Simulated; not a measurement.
The gradient vanishes at this geometry of CHClSi (point group C∞v).

```xyz
4

C      0.7433    -0.0066     0.1467
Cl     2.3514    -0.0211     0.4639
Si    -0.8285     0.0073    -0.1636
H     -2.2664     0.0204    -0.4470
```
Charge 0, spin multiplicity 1.

Q: A frequency calculation with PBE-D3(BJ)/def2-TZVP, restricted as run follows. What does it show?

A: Saddle of order 2, 517i, 517i cm⁻¹. Vibrational wavenumbers (cm⁻¹): 517i, 517i, 304, 304, 577, 1452, 2322. The lowest imaginary mode moves mainly H4. Stepping along it and relaxing lowers the energy by 16.4 kcal/mol: the bonds are kept (that point against this one: C–Si 1.69 against 1.60 Å; H–Si 1.52 against 1.47 Å; sorted bond angles differing by up to 86°), and the point group is then Cs (minimum). The finite-difference Hessian keeps the D3 coordination weights fixed. Another start of this set ends 24.7 kcal/mol lower than the final point (bonds 1 Cl–Si, 1 C–Cl, 1 C–H, 1 C–Si; Cs).
